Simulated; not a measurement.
Spin polarisation of the 5f7 shell in neutral americium. Start: [Rn] 5f(up 3.5, down 3.5) 7s2; electrons of 5f are moved from spin down to spin up, other shells keep equal spins. Calculated with a radial shooting solver on a logarithmic mesh with Libxc functionals: scalar-relativistic Kohn-Sham, PBE, spin-polarised, spherical densities, finite nucleus; Fermi nuclear charge, rms radius of each element as measured or else 0.836 A^(1/3) + 0.57 fm.

moment (Bohr magnetons) = 0: E - E(0) (eV) 0.000; e(5f up) (eV) -2.549; e(5f down) (eV) -2.549; 7s down minus up (eV) 0.000; 6p down minus up (eV) 0.000
moment (Bohr magnetons) = 1: E - E(0) (eV) -0.132; e(5f up) (eV) -2.801; e(5f down) (eV) -2.275; 7s down minus up (eV) 0.061; 6p down minus up (eV) 0.397
moment (Bohr magnetons) = 2: E - E(0) (eV) -0.526; e(5f up) (eV) -3.029; e(5f down) (eV) -1.977; 7s down minus up (eV) 0.122; 6p down minus up (eV) 0.794
moment (Bohr magnetons) = 3: E - E(0) (eV) -1.184; e(5f up) (eV) -3.233; e(5f down) (eV) -1.656; 7s down minus up (eV) 0.184; 6p down minus up (eV) 1.193
moment (Bohr magnetons) = 4: E - E(0) (eV) -2.104; e(5f up) (eV) -3.409; e(5f down) (eV) -1.309; 7s down minus up (eV) 0.248; 6p down minus up (eV) 1.594
moment (Bohr magnetons) = 5: E - E(0) (eV) -3.285; e(5f up) (eV) -3.555; e(5f down) (eV) -0.935; 7s down minus up (eV) 0.315; 6p down minus up (eV) 1.998
moment (Bohr magnetons) = 6: E - E(0) (eV) -4.724; e(5f up) (eV) -3.662; e(5f down) (eV) -0.528; 7s down minus up (eV) 0.385; 6p down minus up (eV) 2.405
moment (Bohr magnetons) = 7: E - E(0) (eV) -6.419; e(5f up) (eV) -3.712; e(5f down) (eV) -0.075; 7s down minus up (eV) 0.460; 6p down minus up (eV) 2.814

At moment 7 the spin-polarisation energy is -6.419 eV and the 5f exchange splitting 3.637 eV, that is 0.520 eV per Bohr magneton; E = -I m^2/4 would give I = 0.524 eV.

Cost: 8 timed runs behind this took 0.52 to 0.66 s of wall time each (median 0.58 s), on one thread (processor not recorded).
